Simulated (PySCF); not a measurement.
## Computed vibrations of [Ac(H2O)3]3+

[Ac(H2O)3]3+ (singlet). PySCF 2.14.0, RKS PBE0, Ac Stuttgart RSC 1997 with ECP60, O def2-SVP, H def2-SVP; non-relativistic Hamiltonian with scalar-relativistic core potentials where named; density fitting; no spin-orbit coupling. Central differences of gradients.

```xyz
10

Ac    0.0000    0.0000    0.0000
O     2.4919    0.0000    0.0000
H     3.1078    0.0000    0.7676
H     3.1078    0.0000   -0.7676
O    -1.2460    2.1580    0.0000
H    -1.5539    2.6914    0.7676
H    -1.5539    2.6914   -0.7676
O    -1.2459   -2.1580    0.0000
H    -1.5539   -2.6914    0.7676
H    -1.5539   -2.6914   -0.7676
```

Run from Python with OMP_NUM_THREADS=4. Where DIIS fails, smearing, a level shift and second-order steps follow.
It took 78 s on 4 threads of Arm Neoverse V1, on a shared host.

Task: What are the harmonic wavenumbers and infrared intensities?

Result: Modes are labelled in D3h; negative numbers are unstable modes, those under 60 cm⁻¹ near the noise; a finer grid moves soft modes by up to 10 cm⁻¹.
```csv
cm⁻¹,km/mol,symmetry
-161,–,a1''
-132,–,e''
-132,–,e''
-42,–,a2''
55,5.2,e'
55,5.2,e'
351,26.3,e'
351,26.3,e'
355,0.0,a1'
597,0.0,e''
597,0.0,e''
605,240.7,a2''
631,0.0,a2'
653,533.4,e'
653,533.4,e'
1680,196.9,e'
1680,196.9,e'
1683,0.0,a1'
3622,716.6,e'
3622,716.6,e'
3634,0.0,a1'
3661,0.0,e''
3661,0.0,e''
3662,1140.8,a2''
```

Task: Is this a minimum?

Result: No: 4 unstable; the lowest moves the atoms so:
```
Ac   0.00  0.00  0.00
O    0.00  0.00  0.00
H    0.00 -0.41  0.00
H    0.00  0.41  0.00
O    0.00  0.00  0.00
H    0.35  0.20  0.00
H   -0.35 -0.20  0.00
O    0.00  0.00  0.00
H   -0.35  0.20  0.00
H    0.35 -0.20  0.00
```
